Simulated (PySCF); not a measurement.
Species: C8H11 (doublet state).
SMILES with atom numbers: `[CH3:1][CH2:2][C:3]1=[C:4][CH2:5][CH:6]=[CH:7][CH2:8]1` (hydrogens: H9, H10, H11 on C1; H12, H13 on C2; H14, H15 on C5; H16 on C6; H17 on C7; H18, H19 on C8)

Computed geometry: GFN2-xTB, gas phase. This method treats the open shell by occupation alone, without spin polarisation.

Problem. What internal coordinates does the optimisation give?

Solution. 
```
                 bond  length (bohr)
                C1–C2          2.878
                C2–C3          2.840
                C3=C4          2.456
                C4–C5          2.764
                C5–C6          2.856
                C6=C7          2.496
                C7–C8          2.825
                C3–C8          2.894
C1–H9, C1–H10, C1–H11          2.055
       C2–H12, C2–H13          2.070
       C5–H14, C5–H15          2.072
               C6–H16          2.044
               C7–H17          2.048
       C8–H18, C8–H19          2.072
```

Bonds in one row agree within 0.02 bohr and their mean is given. A selection of angles:
```
     angle  degrees
  C2–C1–H9    110.2
 C2–C1–H10    110.6
 H9–C1–H10    108.8
 H9–C1–H11    108.2
  C1–C2–C3    112.5
 C1–C2–H12    109.6
 C3–C2–H12    108.8
H12–C2–H13    107.1
  C2–C3–C4    126.0
  C2–C3–C8    114.9
  C4–C3–C8    119.1
  C3–C4–C5    131.0
  C4–C5–C6    109.3
 C4–C5–H14    110.7
 C6–C5–H14    109.3
H14–C5–H15    107.1
  C5–C6–C7    123.5
 C5–C6–H16    115.4
 C7–C6–H16    121.1
  C6–C7–C8    125.0
 C6–C7–H17    119.9
 C8–C7–H17    115.1
 C7–C8–H18    109.9
  C3–C8–C7    112.1
 C3–C8–H18    109.0
H18–C8–H19    107.0
```

Dihedral angles: C1–C2–C3–C4 4° (synperiplanar); C2–C3–C4–C5 179° (antiperiplanar); C3–C4–C5–C6 1° (synperiplanar); C4–C5–C6–C7 -1° (synperiplanar); C5–C6–C7–C8 0° (synperiplanar); C6–C7–C8–C3 0° (synperiplanar); C2–C3–C8–C7 180° (antiperiplanar). The mirror-image conformer, all signs reversed, is as good.

C3 (carbon bonded to 3 C) is planar (angles 126.0°, 119.1° and 114.9°, sum 360.0°, 0.00 Å off the plane of its three neighbours). C6 (carbon bonded to 2 C and H) is planar (angles 123.5°, 121.1° and 115.4°, sum 360.0°, 0.00 Å off the plane of its three neighbours). Of the pairs four or more bonds apart, C4···H9 is among the closest relative to their van der Waals radii: 2.80 Å, 96 % of the sum of Bondi's values. The 8 C–C bonds span 1.299 Å (C3=C4, drawn double) to 1.531 Å (C3–C8, drawn single), a spread of 0.232 Å. C4 (carbon bonded to 2 C) is bent (angle 131.0°). The 6-membered ring C3–C4–C5–C6–C7–C8 has internal angles of 109.3° to 131.0°; it is planar, 0.00 Å rms from its mean plane, widest ring torsion 1°. C7 (carbon bonded to 2 C and H) is planar (angles 125.0°, 119.9° and 115.1°, sum 360.0°, 0.00 Å off the plane of its three neighbours).

Point group: near Cs, missed by 0.15 Å at most; the miss may be what the optimiser left on a soft mode. Whether it is a minimum is left open (no frequencies).

Timing: the calculation behind this (19 atoms in its input) took 95 s (wall time) on one thread (processor not recorded).
